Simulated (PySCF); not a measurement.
The numbers below are computed, except where a source is named.
## Si2GeH6O2F

Si2GeH6O2F is a small molecule (built as: Si site whose three back bonds go to OSiH3, OGeH3, F), neutral, doublet. The structure, one conformer, was relaxed in the gas phase by PBE0-D3(BJ)/def2-SVP. No frequency run checks that it is a minimum.

SMILES: F[Si](O[SiH3])[O][GeH3]

Coordinates in Å:
```
Si1     0.175   -1.507    0.168
O2     -1.433   -1.193    0.299
Si3    -2.459    0.088    0.610
O4      1.036   -0.140    0.469
Ge5     2.383    0.663   -0.408
F6      0.487   -1.938   -1.373
H7     -2.289    0.554    2.017
H8     -2.174    1.218   -0.322
H9     -3.853   -0.392    0.406
H10     1.836    1.188   -1.744
H11     3.502   -0.368   -0.623
H12     2.828    1.802    0.517
```

EPR values by unrestricted B3LYP, IGLO-III on F O Si, def2-TZVP-core on Ge, pcH-1 on H (-core: s and p functions uncontracted, three tight s functions added).

(1) Predict g and the largest hyperfine couplings. Where does the spin sit?

(2) How do the isotropic couplings move with BHandHLYP?

## Answers

(1) g = 2.0004, 2.0015, 2.0027. The spin sits on Si1 (87 %, bonded to 1 F + 2 O) by Mulliken populations.
```
atom  isotope  isotropic (MHz)  dipolar, principal values (MHz)
 Si1     29Si          -1263.4               -110.2, 55.0, 55.2
  F6      19F            368.5            -126.7, -120.8, 247.5
  O2      17O           -103.4                 -19.5, 9.4, 10.1
  O4      17O            -77.5                -24.6, 11.8, 12.8
 Si3     29Si            -11.0                   -5.5, 2.6, 2.9
 H10       1H              5.2                  -1.1, -0.8, 1.9
```

(2) Si1 -1263.4 to -1292.6 MHz, F6 368.5 to 391.1 MHz, O2 -103.4 to -101.2 MHz, O4 -77.5 to -77.9 MHz.

Hyperfine couplings lack scalar relativity, which matters from Cu on.

Run times: of two timed runs behind this (inputs of 12 atoms), the shorter took 3.8 min of wall time and the longer 4.4 min, on one thread of Arm Neoverse V1. The hosts were shared, so the times are rough.
